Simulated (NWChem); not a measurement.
System: C$_{4}$H$_{2}$O$_{3}$; SMILES C1(OC(O1)C#C)=O

```xyz
9

C      0.6127     2.7888     0.0000
C      0.0523     1.7212     0.0000
C     -0.6751     0.4701     0.0000
O     -0.2657    -0.4714    -1.0229
C      0.0924    -1.3207     0.0000
O      0.5432    -2.4159     0.0000
O     -0.2657    -0.4714     1.0229
H      1.1282     3.7234     0.0000
H     -1.7603     0.5998     0.0000
```
Atoms are numbered in this order, from 1.

Program: NWChem. Pople sets run with spherical d functions. All runs use the structure optimised with B3LYP/6-31G* (spherical d). Atomic charges in e: unrestrained fits to the electrostatic potential beside Mulliken populations; buried atoms are poorly determined by the fit.

For level B3LYP/def2-SVP:

```yaml
Mulliken C2: 0.39
Mulliken C3: 0.28
Mulliken O4: -0.28
ESP C5: 0.91
Mulliken C5: 0.32
```

**Question.** Estimate the same quantities for level Hartree-Fock/6-31G*.

**Answer.** 
| Property | Value |
|---|---|
| Mulliken C2 | 0.11 |
| Mulliken C3 | 0.41 |
| Mulliken O4 | -0.63 |
| ESP C5 | 1.03 |
| Mulliken C5 | 1.08 |
